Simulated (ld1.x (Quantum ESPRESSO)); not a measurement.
## Pseudopotential generation for thulium (Tm): TM, LDA (PZ), scalar-relativistic.

Input for ld1.x (Quantum ESPRESSO) 7.5:

```
&input
   title='Tm', zed=69., rel=1, dft='PZ', iswitch=3,
   config='[Xe] 4f13 5d0 6s1.5 6p0',
   nld=4, rlderiv=3.70, eminld=-4.0, emaxld=5.0, deld=0.02
 /
 &inputp
   pseudotype=2, tm=.true., lloc=-2, rcloc=1.65,
   nlcc=.true., new_core_ps=.true.,
   file_pseudopw='Tm.UPF', file_wfcaegen='ae.wfc', file_wfcncgen='nc.wfc', file_beta='beta', file_chi='chi'
 /
4
6S  1  0   1.50   0.00  3.40  3.40  0.0
5P  2  1   6.00   0.00  2.05  2.05  0.0
5D  3  2   0.00   0.00  2.45  2.45  0.0
4F  4  3  13.00   0.00  0.55  0.55  0.0
 &test
   configts(1)='4f13 5p6 5d0 6s1.5 6p0'
 /
```

Command:

```bash
ld1.x < Tm.in > Tm.out
```

Output (shortened: banner, matrices, multipoles, cross overlaps and the repeated all-electron block are left out):

```
[... start of the log left out ...]
     s(6P/6P) =  1.000000  <r> =   5.0371  <r2> =   28.8305  r(max) =   4.2776

     ------------------------ End of All-electron run ------------------------

     --------------------- Generating NC pseudopotential ---------------------

      Generating local potential from pseudized AE potential:
      Matching radius rcloc =   1.6500
      Enforcing V''(0)=0 (lloc=-2)

      Local pseudo, rcloc= 1.634 Estimated cut-off energy=    12.00 Ry

      Computing core charge for nlcc:

       r > 0.64 : true rho core
      Core charge pseudized with two Bessel functions
      Integrated core pseudo-charge :  29.09

      Wfc   6S  rcut= 3.373  Using Troullier-Martins method

      Wfc   5P  rcut= 2.046  Using Troullier-Martins method

      Wfc   5D  rcut= 2.437  Using Troullier-Martins method

      Wfc   4F  rcut= 0.544  Using Troullier-Martins method

     ------------------- End of pseudopotential generation -------------------

     Computing logarithmic derivative in   3.70493

 %%%%%%%%%%%%%%%%%%%%%%%%%%%%%%%%%%%%%%%%%%%%%%%%%%%%%%%%%%%%%%%%%%%%%%%%%%%%%%
     Error in routine run_pseudo (1):
     Errors in PS-KS equation
 %%%%%%%%%%%%%%%%%%%%%%%%%%%%%%%%%%%%%%%%%%%%%%%%%%%%%%%%%%%%%%%%%%%%%%%%%%%%%%

     stopping ...
```

The run stopped because the pseudo-atom solver did not find the valence states with the expected number of nodes, which is the usual sign of a ghost state.

The run took about 0.52 s on one core of a shared server CPU.
